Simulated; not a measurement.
Species: Br2+. Configuration: [Ar] 3d9.75 4s2 4p3.25 (fractional occupations, a model configuration).

All-electron calculation, scalar-relativistic Kohn-Sham, PBE, spin-polarised, spherical densities, point nucleus; open shells are filled with parallel spins first. Program: a radial shooting solver on a logarithmic mesh with Libxc functionals.

Energy parts (Ry):
| part | energy |
|---|---|
| total | -5209.20741 |
| kinetic | 5322.16894 |
| electron-nucleus | -12497.50440 |
| Hartree | 2148.70520 |
| exchange-correlation | -182.57714 |

Orbitals (lengths in bohr, moments of r in powers of bohr):
1s up: occ. 1; eigenvalue (Ry) -980.9517; <r^2> 0.002461
1s down: occ. 1; eigenvalue (Ry) -980.9360; <r^2> 0.002461
2s up: occ. 1; eigenvalue (Ry) -129.4847; <r^2> 0.04236
2s down: occ. 1; eigenvalue (Ry) -129.4574; <r^2> 0.04235
2p up: occ. 3; eigenvalue (Ry) -114.4521; <r^2> 0.03350
2p down: occ. 3; eigenvalue (Ry) -114.4233; <r^2> 0.03350
3s up: occ. 1; eigenvalue (Ry) -19.52851; <r^2> 0.3481
3s down: occ. 1; eigenvalue (Ry) -19.47943; <r^2> 0.3480
3p up: occ. 3; eigenvalue (Ry) -14.77811; <r^2> 0.3703
3p down: occ. 3; eigenvalue (Ry) -14.72659; <r^2> 0.3697
3d up: occ. 5; eigenvalue (Ry) -6.92640; <r^2> 0.4237
3d down: occ. 4.75; eigenvalue (Ry) -6.86761; <r^2> 0.4197
4s up: occ. 1; eigenvalue (Ry) -3.21937; <r^2> 2.810
4s down: occ. 1; eigenvalue (Ry) -3.00027; <r^2> 2.821
4p up: occ. 3; eigenvalue (Ry) -2.20169; <r^2> 3.782
4p down: occ. 0.25; eigenvalue (Ry) -1.98399; <r^2> 3.920

The highest occupied level is 4p down at -26.994 eV. Spin moment in Bohr magnetons: 3. Summed over all electrons, <r^2> = 25.28 bohr^2, which gives a Langevin (diamagnetic) susceptibility term of -20 x 10^-6 cm^3/mol. The density falls to 0.001 e/bohr^3 at r = 3.52 bohr.

Timing: the run behind this took 0.17 s of wall time on one thread (processor not recorded).
